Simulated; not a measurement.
Cartesian coordinates in Å:
```
C -0.674 1.555 1.202
Si -0.078 -0.105 0.554
Al -0.753 -1.930 -0.850
Ge 1.292 -0.649 -1.344
H -1.411 1.412 1.995
H 0.165 2.128 1.604
H -1.137 2.133 0.401
H 0.611 -0.894 1.631
H -1.766 -3.054 -1.332
H 2.821 -0.811 -1.283
H 0.930 0.215 -2.578
```

Charge 0, multiplicity 1.

(1) List the PBE/def2-TZVPP orbital energies in eV. (Best estimate.)

Results:

(1) Computed: Occupied: -10803.87, -1779.32, -1507.11, -1337.26, -1190.68, -1190.67, -1190.66, -268.80, -161.80, -137.05, -113.25, -113.24, -113.22, -107.32, -93.80, -93.78, -93.75, -69.44, -69.23, -69.17, -29.08, -29.04, -29.02, -29.01, -29.00, -17.38, -13.79, -11.54, -10.11, -10.04, -9.56, -8.38, -8.18, -7.48, -5.47, -5.18. Lowest empty: -2.93, -1.24, -0.73, -0.25, 0.09, 0.45, 0.61, 1.19.
